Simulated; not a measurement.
Species: neutral livermorium. Configuration: [Rn] 5f14 6d10 7s2 7p4 (a chosen configuration; the ground configuration is not known).

Calculated with a radial shooting solver on a logarithmic mesh with Libxc functionals: Dirac Kohn-Sham, PBE, spin-unpolarised, spherical densities, point nucleus; open shells are shared between the two j in proportion to 2j + 1.

Energy parts (eV):
part                       energy
total                 -1429018.10
kinetic                2220493.51
electron-nucleus      -4128553.19
Hartree                 499796.40
exchange-correlation    -20754.82

Orbitals (lengths in bohr, moments of r in powers of bohr; r(max) is where P^2 peaks):
orbital     occ.  eigenvalue (eV)      <r^2>    r(max)   <1/r>
1s1/2          2        -213584.2  0.0001205  0.004631   215.8
2s1/2          2        -44242.30   0.001705   0.03183   58.53
2p1/2          2        -42837.85   0.001087   0.02022   57.90
2p3/2          4        -29387.31   0.002243   0.03315   29.99
3s1/2          2        -11946.61    0.01145   0.09267   19.97
3p1/2          2        -11339.84    0.01001   0.08425   19.71
3p3/2          4        -8061.744    0.01604    0.1092   12.28
3d3/2          4        -7252.652    0.01168   0.08222   12.18
3d5/2          6        -6726.763    0.01318   0.08811   11.21
4s1/2          2        -3480.555    0.05162    0.2060   8.351
4p1/2          2        -3196.539    0.05016    0.2009   8.175
4p3/2          4        -2251.065    0.07415    0.2461   5.669
4d3/2          4        -1854.175    0.06991    0.2321   5.502
4d5/2          6        -1709.862    0.07651    0.2432   5.152
4f5/2          6        -1190.548    0.06467    0.1977   4.944
4f7/2          8        -1147.594    0.06754    0.2024   4.814
5s1/2          2        -942.2233     0.1974    0.4090   3.831
5p1/2          2        -816.3590     0.2047    0.4129   3.693
5p3/2          4        -538.6289     0.2975    0.4964   2.728
5d3/2          4        -368.5553     0.3301    0.5100   2.530
5d5/2          6        -330.8293     0.3611    0.5324   2.386
5f5/2          6        -127.8143     0.4660    0.5622   2.043
5f7/2          8        -119.3044     0.4880    0.5739   1.990
6s1/2          2        -191.5923     0.7828    0.7978   1.729
6p1/2          2        -144.6809     0.8830    0.8343   1.605
6p3/2          4         -81.2520      1.374     1.024   1.196
6d3/2          4         -28.9418      2.110     1.183  0.9583
6d5/2          6         -23.3921      2.417     1.251  0.8905
7s1/2          2         -21.4891      4.273     1.733  0.6741
7p1/2    1.33333         -10.5231      6.216     1.978  0.5559
7p3/2    2.66667          -4.0294      13.12     2.720  0.3739

The highest occupied level is 7p3/2 at -4.029 eV. The density falls to 0.001 e/bohr^3 at r = 4.94 bohr.

Run on one thread of a shared host, so times are rough (Arm Neoverse N1): 0.33 s of CPU time, 0.33 s wall, 15 iterations on 2728 mesh points.
